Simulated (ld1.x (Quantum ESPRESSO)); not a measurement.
**Ac (Z = 89): TM pseudisation with BP86, fully relativistic reference atom.**

actinium, norm-conserving Troullier–Martins (Kleinman–Bylander form), made with ld1.x (Quantum ESPRESSO) 7.5 (BP86, fully relativistic). Core [Xe] 4f14 5d10 6s2, reference 5f0 6p6 6d1 7s1.75 7p0 (charge +0.25). Waves: 6p (bound): rc 2.70 bohr; 6d (bound): rc 2.80 bohr; 5f (bound, empty): rc 1.35 bohr; 7s (bound): rc 4.05 bohr. Local part: the s channel. Core correction: Bessel-smoothed model core inside 0.95 bohr.

Open shells are filled in proportion to 2j + 1 (rel_dist='average').

Q: Does the potential have ghost states?

A: No extra level below or beside the all-electron valence levels (p1/2, p3/2, d3/2, d5/2, f5/2, f7/2, s tested).

Q: Tests: 5f0 6p6 6d1 7s2 7p0; 5f0 6p6 6d1 7s1 7p0; 5f0 6p6 6d1 7s0 7p0; 5f0 6p6 6d1 7s1.5 7p0; 5f0 6p6 6d1 7s0 7p2; 5f0 6p6 6d1.5 7s1.5 7p0; 5f0 6p6 6d1 7s1 7p1. Which has the largest error in its energy relative to the reference configuration, and how large is it?

A: 5f0 6p6 6d1 7s0 7p2, with -722 meV (all-electron minus pseudo) on +4.65 eV.

Time and hardware: the run behind this took 3.6 s of wall time on one thread (processor not recorded).
